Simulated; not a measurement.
Calculated with an electronic-structure code (gas phase, PBE0-D4/def2-TZVP geometries, no zero-point term in ΔE). CCSD(T)/CBS adds triple-zeta CCSD(T) − MP2 to the extrapolated MP2 energy (def2 sets, frozen cores). This one scheme is used for every species. DFT in def2-TZVPP. B3LYP here is the variant with VWN-RPA as its local correlation; programs differ in this. Each species was taken in one conformer, which may not be the lowest.

Reaction (hydrogenolysis of the Si–Si bond): `FCO[SiH2][SiH3]` + H₂ → `FCO[SiH3]` + SiH₄

CCSD(T)/CBS gives -0.26 eV.

(1) Another level gave -0.62 eV. Which?
A. B3LYP-D4/def2-TZVPP
B. PBE-D4/def2-TZVPP
C. PBE/def2-TZVPP
D. HF/def2-TZVPP

Largest T1 diagnostic among the species: 0.013.

## Answers

(1) D. HF/def2-TZVPP -0.62, PBE-D4 -0.09, PBE -0.17, B3LYP-D4 -0.26 eV.

The D4 term adds +0.12 eV with B3LYP and +0.07 eV with PBE0; it sums over pairs of atoms, weighted by their polarisabilities, and B3LYP, whose exchange is more repulsive, gets the larger term. From PBE to PBE0 (25 % exact exchange), in def2-TZVPP and without D4, ΔE moves by −0.07 eV.

CCSD(T)/CBS has its own doubt, a few kJ/mol and more with outer-core shells, so smaller differences from it don't rank the levels.

Wall times of runs on species here (2 to 12 atoms): PBE-D4/def2-TZVPP single point (4 runs), 0.1 to 2.9 s each; CCSD(T)/def2-TZVPP single point (4 runs), 0.1 s to 3.6 min each. They ran on 2 to 4 threads of Arm Neoverse V1 (where recorded). Some hosts were shared, and the program was a development build.
